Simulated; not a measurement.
Consider the ligand exchange at the Si–O bond: `FB(F)O[SiH3]` + `N=C1C[SiH2]1` → `[SiH3]/N=C1\C[SiH2]1` + `OB(F)F`.

Isolated molecules relaxed with PBE0-D4/def2-TZVP; ΔE leaves out vibrations. CBS: MP2 limit from def2 TZ/QZ plus the TZ coupled-cluster correction, frozen cores. This one scheme is used for every species. Functionals use def2-TZVPP. B3LYP here is the variant with VWN-RPA as its local correlation; programs differ in this. One conformer a species, not always the lowest.

```tsv
level	ΔE (kJ/mol)	difference from CCSD(T)/CBS
B3LYP-D4	50.0	-2.6
ωB97X-V	53.6	1.0
ωB97M-V	52.3	-0.3
r2SCAN	49.5	-3.1
PBE0	48.2	-4.4
B3LYP	54.8	2.2
MP2/def2-TZVPP	49.0	-3.6
SCS-MP2/def2-TZVPP	54.0	1.4
CCSD/def2-TZVPP	56.1	3.5
CCSD(T)/def2-TZVPP	52.6	0.0
HF/def2-QZVPP	68.7	16.1
MP2/def2-QZVPP	49.4	-3.2
SCS-MP2/def2-QZVPP	54.4	1.8
HF/CBS(def2)	68.9	16.3
MP2/CBS(def2)	49.0	-3.6
CCSD/CBS(def2)	56.1	3.5
CCSD(T)/CBS	52.6	0
```

Largest T1 diagnostic among the species: 0.014.

In def2-TZVPP, CCSD(T) changes the Hartree–Fock value by −15.0 kJ/mol (the triples alone add −3.5 kJ/mol) and MP2 changes it by −18.6 kJ/mol. The D4 term adds −4.9 kJ/mol with B3LYP and −2.8 kJ/mol with PBE0; it sums over pairs of atoms, weighted by their polarisabilities, and B3LYP, whose exchange is more repulsive, gets the larger term.

CCSD(T)/CBS has its own doubt, a few kJ/mol and more with outer-core shells, so smaller differences from it don't rank the levels.

Wall-clock times of runs on species here (5 to 12 atoms): PBE0-D4/def2-TZVPP single point (4 runs), 0.75 to 3.1 s each on 2 to 4 threads; CCSD(T)/def2-QZVPP single point, 68 s on 4 threads. They ran on various Arm Neoverse and Intel Xeon processors (where recorded). Some hosts were shared with other jobs. The program was a development build.
